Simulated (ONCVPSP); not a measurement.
**Pseudopotentials across the periodic table**

Generated with ld1.x 7.5 (TM, RRKJ, ultrasoft, PAW), atompaw 4.2 or ONCVPSP 4.0.1. The cutoff is in Ry: for ld1.x and atompaw files where the sum of valence levels is converged to 10 mRy in a Bessel basis, for ONCV files where the hardest occupied wave has 1 mHa per electron of residual kinetic energy. The error is the largest all-electron minus pseudo excitation energy over each file’s own four to seven test configurations (ionisations up to +4, promotions, holes and added fractions of an electron), all of which were solved. The labels leave out finer settings (local radius, basis sizes, second energies), which also bear on the numbers. Spin-polarised tests are not counted. The rows are a selection from randomly drawn settings: files with unsolved tests, undetermined cutoffs or missed reference levels are left out.

A true bound ghost makes a file unfit for plane-wave use even where its test errors are small: the radial tests pick states by their node count and pass the ghost by.

```tsv
element	potential	cutoff (Ry)	largest error (meV)	bound ghosts
Cl	ONCV, Wu-Cohen, scalar-relativistic, rc 1.00/1.50 (sp), local s, core correction yes, reference 3s2 3p3, qcut 8/5.6, projectors 0/2	125	+22	none
Zn	ONCV, Wu-Cohen, fully relativistic, rc 0.95/0.65/1.10 (spd), local smoothed, core correction no, reference 3s2 3p6 3d10 4s2, qcut 14.5/12.2/15.1, projectors 2/2/2	346	+6.3	none
I	ONCV, PBE, scalar-relativistic, rc 1.45/1.40/0.90 (spd), local smoothed, core correction yes, reference 4p6 4d10 5s2 5p5, qcut 3.8/10.1/10.6, projectors 3/2/2	112	-38	s
Pb	ONCV, PW91, scalar-relativistic, rc 1.30/1.30/1.65 (spd), local smoothed, core correction yes, reference 5s2 5p6 5d10 6s1 6p3, qcut 7.9/8.8/8.3, projectors 3/2/2	105	-19	none
Fr	ONCV, LDA (Perdew-Zunger), scalar-relativistic, rc 2.65/2.95/2.90 (spd), local smoothed, core correction yes, reference 6s2 6p6 7s1, qcut 4.9/5.7/3, projectors 2/1/1	16	-97	none
```

(1) Fill in the row for Ac: ONCV, PBE, scalar-relativistic, rc 3.05/2.10/2.10/3.00 (spdf), local d, core correction yes, reference 6s2 6p6 6d1 7s1.5, qcut 4.8/3.6/4.2/3.3, projectors 2/2/0/1.

(2) Fill in the row for V: ONCV, PW91, scalar-relativistic, rc 1.00/1.55/2.20 (spd), local smoothed, core correction yes, reference 3s2 3p6 3d3, qcut 6.9/8.9/5.8, projectors 2/2/2.

(3) Fill in the row for Se: ONCV, PBEsol, scalar-relativistic, rc 1.45/1.75/1.80 (spd), local smoothed, core correction no, reference 4s1.5 4p4.5, qcut 3.9/4.8/4.9, projectors 2/2/1.

## Answers

(1) cutoff 69 Ry, largest error -11 meV, bound ghosts: none.

(2) cutoff 295 Ry, largest error +337 meV, bound ghosts: none.

(3) cutoff 64 Ry, largest error -24 meV, bound ghosts: none.

Timing: 8 timed runs behind this needed 3.5 to 11 s of wall time each (median 6.8 s), on one thread (processor not recorded).
